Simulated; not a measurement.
Cr+, configuration [Ar] 3d5 (the NIST ground configuration).

Method: Dirac Kohn-Sham, Wu-Cohen GGA, spin-unpolarised, spherical densities, point nucleus; open shells fill j = l - 1/2 first; computed with a radial shooting solver on a logarithmic mesh with Libxc functionals.

Energy parts (hartree):
total: -1049.91231
kinetic: 1062.24690
electron-nucleus: -2502.24050
Hartree: 438.21766
exchange-correlation: -48.13637

Orbitals (lengths in bohr, moments of r in powers of bohr; <r^-3> diverges for s and p1/2):
| orbital | occ. | eigenvalue (hartree) | <r^-3> |
|---|---|---|---|
| 1s1/2 | 2 | -216.2594 | - |
| 2s1/2 | 2 | -24.73836 | - |
| 2p1/2 | 2 | -21.05549 | - |
| 2p3/2 | 4 | -20.73754 | 354.6 |
| 3s1/2 | 2 | -2.96467 | - |
| 3p1/2 | 2 | -1.94665 | - |
| 3p3/2 | 4 | -1.90934 | 41.87 |
| 3d3/2 | 4 | -0.36201 | 2.968 |
| 3d5/2 | 1 | -0.35905 | 2.919 |

The highest occupied level is 3d5/2 at -9.770 eV. Summed over all electrons, <r^2> = 22.77 bohr^2, which gives a Langevin (diamagnetic) susceptibility term of -18 x 10^-6 cm^3/mol. The density falls to 0.001 e/bohr^3 at r = 3.61 bohr.

Run time: the run behind this needed 0.14 s of wall time on one thread (processor not recorded).
